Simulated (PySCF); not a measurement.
This PySCF input asks for the NMR shieldings of `C#[C][GeH2][CH2][Si]1(F)C[SiH2]C1`, C$_{5}$H$_{11}$FGeSi$_{2}$; the geometry comes from GFN2-xTB.

```python
import basis_set_exchange as bse
import numpy as np
from pyscf import gto, dft
from pyscf.prop import nmr

atoms = """
C     2.614946    2.107621    1.354598
C     2.574454    0.938966    1.072726
Ge    2.514018   -0.899327    0.598132
C     1.097693   -1.210864   -0.730803
Si   -0.583787   -0.783754    0.013108
F    -0.729381   -1.741713    1.321554
C    -1.007555    1.023366    0.450956
Si   -2.648491    0.922700   -0.539759
C    -2.173774   -0.867263   -1.040858
H     2.651893    3.129629    1.607063
H     2.302191   -1.689453    1.853315
H     3.874841   -1.245368    0.042101
H     1.285429   -0.606690   -1.615776
H     1.115546   -2.255169   -1.036082
H    -0.298185    1.758740    0.082611
H    -1.122898    1.210606    1.514343
H    -3.852269    1.009318    0.285550
H    -2.720739    1.852116   -1.668574
H    -2.024140   -1.013336   -2.106007
H    -2.874940   -1.629445   -0.715771
"""
names = dict.fromkeys(["C", "Ge", "Si", "F", "H"], "pcSseg-1")
basis = {el: gto.basis.parse(bse.get_basis(n, elements=[el], fmt="nwchem")) for el, n in names.items()}
mol = gto.M(atom=atoms, basis=basis, charge=0, verbose=0)
mf = dft.RKS(mol, xc="PBE0")
mf.grids.level = 2
mf.grids.alignment = dft.numint.BLKSIZE   # the property module wants whole blocks of grid points
mf.conv_tol = 1e-9
mf.kernel()

calc = nmr.RKS(mf)   # GIAO
C = mf.mo_coeff
Co = C[:, mf.mo_occ > 0]
resp = mf.gen_response(singlet=True, hermi=2)
def vind(x):   # induced exchange potential for any number of trial vectors
    d = np.einsum("pi,xij,qj->xpq", C, 2 * x.reshape(-1, C.shape[1], Co.shape[1]), Co, optimize=True)
    return np.einsum("xpq,pi,qj->xij", resp(d - d.transpose(0, 2, 1)), C, Co, optimize=True).ravel()
mo1, _ = nmr.rhf.solve_mo1(calc, with_cphf=vind)
sigma = calc.kernel(mo1)
for i, s in enumerate(sigma):   # ppm
    w = np.linalg.eigvalsh((s + s.T) / 2)
    print("%2d %-2s iso %8.1f  s11 %8.1f  s22 %8.1f  s33 %8.1f" % (i, mol.atom_pure_symbol(i), w.mean(), *w))
```

Question: What does it print?

Answer: 
```
 0 C  iso     81.5  s11     -4.1  s22     -1.5  s33    250.2
 1 C  iso     98.9  s11     -1.1  s22      7.2  s33    290.4
 2 Ge iso   1530.0  s11   1465.8  s22   1511.7  s33   1612.3
 3 C  iso    184.1  s11    178.7  s22    183.0  s33    190.8
 4 Si iso    306.4  s11    281.3  s22    289.9  s33    348.0
 5 F  iso    337.2  s11    318.2  s22    338.3  s33    354.9
 6 C  iso    175.7  s11    146.6  s22    182.2  s33    198.3
 7 Si iso    401.6  s11    370.5  s22    408.2  s33    426.2
 8 C  iso    177.6  s11    149.3  s22    180.0  s33    203.5
 9 H  iso     29.9  s11     24.1  s22     25.2  s33     40.4
10 H  iso     27.3  s11     20.8  s22     22.4  s33     38.5
11 H  iso     27.2  s11     20.1  s22     21.8  s33     39.7
12 H  iso     31.5  s11     26.7  s22     29.3  s33     38.5
13 H  iso     31.4  s11     26.1  s22     28.8  s33     39.3
14 H  iso     30.5  s11     25.0  s22     30.0  s33     36.7
15 H  iso     30.5  s11     25.8  s22     29.1  s33     36.6
16 H  iso     27.1  s11     23.8  s22     24.5  s33     33.0
17 H  iso     27.1  s11     24.2  s22     24.7  s33     32.5
18 H  iso     31.0  s11     26.8  s22     28.6  s33     37.5
19 H  iso     30.7  s11     26.4  s22     27.8  s33     38.0
```

These numbers come from an equivalent density-fitted implementation of the same equations, which agrees with the script to about 0.01 ppm for H and up to a few tenths of a ppm for heavy atoms, so last digits may differ.

Relativistic effects, spin–orbit coupling among them, are left out; they matter for Ge and for the light atoms bonded to it.

Size and cost of the density-fitted run: 246 basis functions, 3.6 min wall time (2.7 min CPU) on 1 thread of an Intel Xeon, shared host; peak memory 1.1 GiB.
